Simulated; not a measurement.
Trial structure: SbI3 (intended: SMILES [I][Sb]([I])[I]), positions of Sb1 and I2 exchanged.

```xyz
4

Sb    -1.8516    -1.5101    -0.3313
I      0.0088    -0.0015     1.0179
I     -0.3926     2.3489    -0.3454
I      2.2354    -0.8374    -0.3412
```
Charge 0, spin multiplicity 1.

Q: Describe the outcome of relaxing it with PBE0/def2-TZVP with def2 ECPs, restricted as run.

A: After 9 energy evaluations the energy has fallen by 24.0 kcal/mol and it keeps the bonding that the shown geometry already has, which is not the intended one, SMILES [Sb][I](I)I. The end point (Cs): very flat minimum (lowest mode 9 cm⁻¹; its symmetry is not resolved).

Final geometry:
Bond lengths (Å): Sb1–I2 2.536, I2–I3 2.984, I2–I4 2.984; angles (°): Sb1–I2–I3 116.3, Sb1–I2–I4 116.3, I3–I2–I4 105.8.

Another start of this set ends 101.2 kcal/mol lower at this level (the intended structure, SMILES [I][Sb]([I])[I]; C3v). Bonds are judged by distance (1.2 times the sum of covalent radii, 1.32 for bridging hydrogen, 1.5 where pieces are held stiffly; atoms across a flat four-ring of two O, N, S or halogen bridges, and doubly bridged s-block atoms, are not joined).
